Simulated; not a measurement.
Results of a calculation; reference values are marked as such.
Neutral gold, 79 electrons, occupied as [Kr] 4d10 4f14 5s2 5p5 5d10 6s1 6d1 (not the ground configuration). Code: a radial shooting solver on a logarithmic mesh with Libxc functionals. Model: scalar-relativistic Kohn-Sham, PBEsol, spin-unpolarised, spherical densities, point nucleus.

Radial electron density D(r) = 4 pi r^2 rho(r):

```
   r/bohr * D(r) (the largest magnitude, 146, reaches the edge; | marks zero)
 0.002129 |          *
 0.003003 |                *
 0.004236 |                        *
 0.005975 |                                *
 0.008496 |                                      *
  0.01198 |                                        *
   0.0169 |                                     *
  0.02384 |                                    *
  0.03363 |                                            *
  0.04744 |                                                      *
  0.06692 |                                                  *
  0.09516 |                                          *
   0.1342 |                                                  *
   0.1893 |                                         *
   0.2671 |                           *
   0.3767 |                                 *
   0.5314 |                     *
   0.7496 |         *
    1.066 |      *
    1.503 |   *
    2.121 |*
    2.992 *
     4.22 *
    5.952 *
    8.396 *
    11.94 *
    16.84 *
    23.75 *
```

D(r) has 5 maxima, at r = 0.0112, 0.0522, 0.144, 0.377, 9.32 bohr, and minima at 0.0218, 0.0929, 0.267, 5.49 bohr, inside which lie 1.89, 10.99, 30.09, 78.07 electrons.

Time and hardware: the run behind this needed 0.24 s of wall time on one thread (processor not recorded).
